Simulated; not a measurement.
The input:
Input:
```yaml
crystal:
  periodic: [false, false, false]
  atoms:
    - {symbol: Se, position_ang: [0.51768579, -0.13442349, 0.44508841]}
    - {symbol: H, position_ang: [1.49750411, -0.36880080, -0.60735588]}
    - {symbol: Cl, position_ang: [-1.12346005, 0.29054113, -0.85444999]}
basis:
  gaussian:
    orbitals: aug-cc-pVDZ
hamiltonian:
  xc: pbe0
```

Problem. Estimate the number of basis functions that PBE0/aug-cc-pVDZ returns for this input.

Solution. 72

Problem. Predict the total energy from PBE0/aug-cc-pVDZ.

Solution. -2861.891356 Ha
